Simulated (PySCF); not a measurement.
# Excitation energy of Fm by level of theory

Fm [Rn] 5f12 7s2 (high-spin determinant) → Fm [Rn] 5f11 6d1 7s2 (high-spin determinant), as a difference of total energies. All numbers are calculated (PySCF 2.14, scalar relativity by spin-free X2C-1e, in cc-pVDZ-X2C (9s8p6d4f1g, 100 functions)). Correlated levels: valence: [Xe] 4f14 5d10 frozen. The calculations carry no spin-orbit coupling.

```tsv
method	excitation energy (cm⁻¹)
UHF	13520
MP2 (valence)	35076
SCS-MP2 (valence)	33495
CCSD (valence)	27316
CCSD(T) (valence)	27889
```

A first-order spin-orbit estimate (lowest level to lowest level, LS coupling) adds -0.074 eV.

One determinant can mix LS terms or lose the atom's symmetry, so its energy needn't be that of a pure term.
